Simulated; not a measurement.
Charge is removed step by step from the 1s1/2 level of Fr, starting from [Rn] 7s1. Method: Dirac Kohn-Sham, LDA (Slater exchange, Perdew-Wang correlation), spin-unpolarised, spherical densities, finite nucleus; Fermi nuclear charge, rms radius 5.6951 fm; computed with a radial shooting solver on a logarithmic mesh with Libxc functionals.

[
 {"removed (e)": "0", "E - E(0) (eV)": "0.000", "eigenvalue (eV)": "-101024", "E minus straight line (eV)": "0.000"},
 {"removed (e)": "0.125", "E - E(0) (eV)": "12639.1", "eigenvalue (eV)": "-101201", "E minus straight line (eV)": "-76.843"},
 {"removed (e)": "0.25", "E - E(0) (eV)": "25300", "eigenvalue (eV)": "-101377", "E minus straight line (eV)": "-131.617"},
 {"removed (e)": "0.375", "E - E(0) (eV)": "37983", "eigenvalue (eV)": "-101553", "E minus straight line (eV)": "-164.369"},
 {"removed (e)": "0.5", "E - E(0) (eV)": "50689", "eigenvalue (eV)": "-101729", "E minus straight line (eV)": "-175.153"},
 {"removed (e)": "0.625", "E - E(0) (eV)": "63416", "eigenvalue (eV)": "-101904", "E minus straight line (eV)": "-164.031"},
 {"removed (e)": "0.75", "E - E(0) (eV)": "76165", "eigenvalue (eV)": "-102078", "E minus straight line (eV)": "-131.074"},
 {"removed (e)": "0.875", "E - E(0) (eV)": "88935", "eigenvalue (eV)": "-102252", "E minus straight line (eV)": "-76.365"},
 {"removed (e)": "1", "E - E(0) (eV)": "101727", "eigenvalue (eV)": "-102425", "E minus straight line (eV)": "0.000"}
]

Removing the whole electron costs 101727 eV by Delta-SCF, against 101024 eV from minus the eigenvalue at the starting occupation. Slater's transition state (half an electron removed) gives 101729 eV. Integrating minus the eigenvalue over the occupation (Janak's theorem) gives 101727 eV. The mean slope of the eigenvalue, de/dn, is 1400 eV per electron.

Cost: 9 timed runs behind this took 0.2 to 0.21 s of wall time each (median 0.2 s), on one thread (processor not recorded).
